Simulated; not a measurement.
Two members of one family (Series AlX3), computed with an electronic-structure code in the gas phase. The two geometries come from different levels. Binding counts from free atoms in the multiplicity of their measured ground term, without zero-point energy. The structures are stationary points that may keep the symmetry of their start.

First: Al(CH2SiH3)3 (singlet, charge 0, PBE0-D4/def2-SVP geometry).

```xyz
22

Al    0.001    0.274    0.221
C    -1.416   -0.657    1.196
Si   -1.903   -2.300    0.438
H    -1.068   -0.861    2.225
H    -2.317   -0.023    1.266
H    -2.371   -2.113   -0.973
H    -0.719   -3.219    0.398
H    -2.994   -2.993    1.194
C     1.842   -0.372    0.361
Si    2.825    0.407    1.753
H     1.835   -1.465    0.521
H     2.376   -0.172   -0.584
H     2.892    1.894    1.577
H     2.157    0.146    3.071
H     4.228   -0.106    1.844
C    -0.408    1.807   -0.920
Si   -0.943    1.339   -2.655
H    -1.218    2.408   -0.471
H     0.485    2.452   -1.003
H     0.107    0.496   -3.314
H    -2.202    0.530   -2.614
H    -1.188    2.528   -3.532
```

```csv
level,HOMO (eV),LUMO (eV),gap (eV),binding per atom (eV)
PBE-D4/def2-SVP,-6.55,-1.72,4.83,3.48
r2SCAN-D4/def2-TZVP,-6.86,-1.54,5.32,3.49
B3LYP-D4/6-31G,-7.39,-0.98,6.41,3.30
PBE0-D4/def2-SVP,-7.80,-0.98,6.82,3.47
PBE0-D4/def2-TZVP,-7.80,-1.02,6.78,3.46
```

Second: Al(NMe2)3 (singlet, charge 0, r2SCAN-D4/def2-SVP geometry).

Cartesian coordinates in Å:
```
Al 0.001 -0.002 0.002
N 1.562 -0.563 0.675
C 2.744 0.264 0.754
C 1.781 -1.892 1.202
H 3.098 0.383 1.800
H 2.544 1.275 0.358
H 3.594 -0.158 0.176
H 0.868 -2.505 1.115
H 2.589 -2.425 0.658
H 2.072 -1.878 2.274
N -1.536 -0.714 0.582
C -2.733 -0.803 -0.225
C -1.721 -1.262 1.907
H -3.071 -1.854 -0.350
H -2.558 -0.391 -1.233
H -3.584 -0.246 0.220
H -0.798 -1.168 2.503
H -2.529 -0.740 2.463
H -1.996 -2.339 1.884
N -0.024 1.274 -1.256
C 1.049 1.492 -2.200
C -1.120 2.201 -1.437
H 0.703 1.386 -3.251
H 1.862 0.765 -2.047
H 1.488 2.508 -2.111
H -1.915 2.020 -0.695
H -0.793 3.256 -1.323
H -1.579 2.118 -2.445
```

Task: Estimate how these quantities change from the first to the second (second minus first).

Result: 
```csv
level,Δ HOMO (eV),Δ LUMO (eV),Δ gap (eV),Δ binding per atom (eV)
PBE-D4/def2-SVP,2.07,1.49,-0.57,0.57
r2SCAN-D4/def2-TZVP,1.99,1.39,-0.59,0.44
B3LYP-D4/6-31G,2.08,1.55,-0.53,0.54
PBE0-D4/def2-SVP,2.01,1.60,-0.41,0.52
PBE0-D4/def2-TZVP,1.88,1.32,-0.56,0.49
```

Timing: 16 timed runs behind this (inputs of 22 to 28 atoms) took 1.7 s to 1.8 min of wall time each (median 5.4 s), on 2 to 4 threads of AMD EPYC 7R13 or Arm Neoverse V2, plus one NVIDIA H100 GPU for 8 of the runs. For example: B3LYP-D4/6-31G single point (2 runs, 22 to 28 atoms), 2.5 to 2.6 s each on 2 to 4 threads, plus one NVIDIA H100 GPU for one of the runs; PBE0-D4/def2-SVP relaxation (22 atoms), 45 s on 4 threads. Launch command of the longest: `dft run in.yaml --threads 4 --pin off --events-out ev --progress --plain --max-ram 4787MiB`. The times give a sense of scale, and aren't a controlled comparison. The hosts and some GPUs were shared, and the program was a development build.
